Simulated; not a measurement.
Correlation energies from several functionals, in hartree. Species: Tc [Kr] 4d5 5s2; Cs4+ [Kr] 4d10 5s2 5p3; La3+ [Xe]; Hg2+ [Xe] 4f14 5d10; Am+ [Rn] 5f7 7s1. Method: non-relativistic Kohn-Sham, LDA (Slater exchange, Perdew-Wang correlation), spin-polarised, spherical densities, point nucleus; computed with a radial shooting solver on a logarithmic mesh with Libxc functionals. Every spin shell is full or empty, so the densities are truly spherical. Functionals are evaluated on that one density, not self-consistently.

functional	Tc	Cs4+	La3+	Hg2+	Am+
PW92	-3.9376	-5.0574	-5.3511	-8.2424	-9.9796
PZ	-3.9301	-5.0543	-5.3519	-8.2488	-9.9831
Wigner	-2.1833	-2.6855	-2.9084	-4.2435	-4.9854
PBE	-2.1452	-2.8079	-3.0004	-4.8559	-5.9488
PBEsol	-2.4441	-3.1777	-3.3897	-5.4303	-6.6384
LYP	-2.0801	-2.6449	-2.8135	-4.2864	-5.1321
P86	-2.4439	-3.1880	-3.4042	-5.4468	-6.6701
PW91	-2.3246	-3.0415	-3.2433	-5.2086	-6.3721
AM05	-3.6543	-4.7218	-4.9959	-7.7707	-9.4389
OP (B88)	-2.0041	-2.5671	-2.7425	-4.2139	-5.0447
TPSS	-2.1473	-2.8083	-3.0021	-4.8534	-5.9445
SCAN	-2.1618	-2.8076	-2.9924	-4.8775	-6.0148
r2SCAN	-2.1790	-2.8255	-3.0121	-4.8907	-6.0262
B95	-2.5959	-3.4710	-3.7032	-6.0269	-7.4332
Tao-Mo	-2.0628	-2.7171	-2.9043	-4.7484	-5.8336

Run times: 5 timed runs behind this took 0.29 to 0.48 s of wall time each (median 0.31 s), on one thread (processor not recorded).
